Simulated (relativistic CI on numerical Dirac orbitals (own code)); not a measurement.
## Mc XLII: sensitivity of the levels to the model

Base calculation: Dirac-Coulomb-Breit CI, orbitals from a KLI potential per configuration, model QED, unscaled Slater integrals.

Configurations in the expansion (outside the closed core [Kr] 4d10 4f14): 5s2 5p6 5d6, 5s2 5p6 5d5 5f, 5s2 5p5 5d7, 5s2 5p6 5d5 5g, 5s2 5p6 5d5 6s, 5s2 5p5 5d6 5f, 5s 5p6 5d7, 5s2 5p6 5d4 5f 6s, 5s2 5p6 5d5 6p, 5s2 5p5 5d6 5g, 5s 5p6 5d6 5f, 5s2 5p6 5d4 6s 6p, 5s2 5p6 5d5 7s, 5s2 5p6 5d5 8s, 5s2 5p6 5d4 6s2, 5s2 5p6 5d3 5f 6s2, 5s2 5p6 5d3 5g 6s2, 5s2 5p5 5d4 5f 6s2, 5p6 5d8, 5p5 5d9, 5p5 5d8 5f. Double excitations out of closed p, d and f shells are left out; levels of such configurations are missing from the list, as are those of other unlisted configurations, and high levels can miss mixing partners. These lack a partner that the ground configuration has and come out too high: 5s2 5p5 5d6 5g.

Variants: (1) P86 correlation estimate; (2) only the first 3 configurations. Shifts of the energy above 5s2 5p6 5d6 3F_4, in cm⁻¹, for the lowest level and the first level of each name with at least 55 % of one term (blank where a level changes its place among those of its configuration and J or its character, or is not in the variant):

```csv
Level,Base,Δ(1),Δ(2)
5s2 5p6 5d6 3F_4,0,0,0
5s2 5p6 5d6 3P_0,85227,-1,-6128
5s2 5p6 5d6 3G_5,371818,+5,+2361
5s2 5p6 5d6 3H_6,373164,+4,+3160
5s2 5p6 5d6 3P_1,437830,+11,-310
5s2 5p6 5d6 3F_3,443291,+10,+44
5s2 5p6 5d6 5D_2,710679,-1,-2641
5s2 5p6 5d6 5D_0,719303,-1,-4489
5s2 5p6 5d6 3H_5,741090,+3,+559
5s2 5p6 5d6 1I_6,751931,+4,+1646
5s2 5p6 5d6 1S_0,926520,+18,-3764
5s2 5p5 5d7 5G°_6,1786678,+869,-22604
```

At this charge energies of transitions that change n are usually good to better than 1 %, and those within a shell (Δn = 0) to a few per cent.

Ionisation energy from the two ground configurations alone: base 1542.33 eV; P86 correlation estimate 1544.45 eV.

LS names give the leading component of a level, which can be under half, so a name can repeat, a term be missing and a line seem to break the LS rules.

Cost: 3 timed runs behind this took 1 to 19 s of wall time each, on one thread of Intel Xeon Platinum 8375C (Ice Lake). The hosts were shared with other jobs.
